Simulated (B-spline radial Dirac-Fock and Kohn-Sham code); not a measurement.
## Cf¹²⁺: scattering cross sections and density moments

System: californium as Cf¹²⁺, [Xe] 4f14 5d10 5f4 6s2 6p2.

The computed values come from a radial finite-basis atomic code: Dirac-Fock densities.

```
Sum of ⟨r⟩                          : 34.15 bohr
Sum of ⟨r²⟩                         : 24.85 bohr²
Sum of ⟨1/r⟩                        : 877.04 per bohr
Langevin diamagnetic susceptibility : -19.7 × 10⁻⁶ cm³/mol
Lamb shielding (α²/3)Σ⟨1/r⟩         : 15570 ppm
```

Coherent scattering is the Thomson cross section weighted by f₀², without anomalous dispersion; incoherent scattering is Klein-Nishina weighted by S. The Lamb formula is the non-relativistic shielding expression. Electron correlation is left out.

```tsv
hν (keV)	coherent (b)	incoherent (b)	incoherent per electron (b)
1	4853	0.3719	0.00432
2	4665	1.366	0.0159
5	3736	5.607	0.0652
8.0478	2845	9.564	0.111
20	1218	20.56	0.239
100	117.2	33.85	0.394
200	35.55	31.46	0.366
500	6.683	23.99	0.279
```

Incoherent scattering overtakes coherent scattering between 200 and 500 keV.
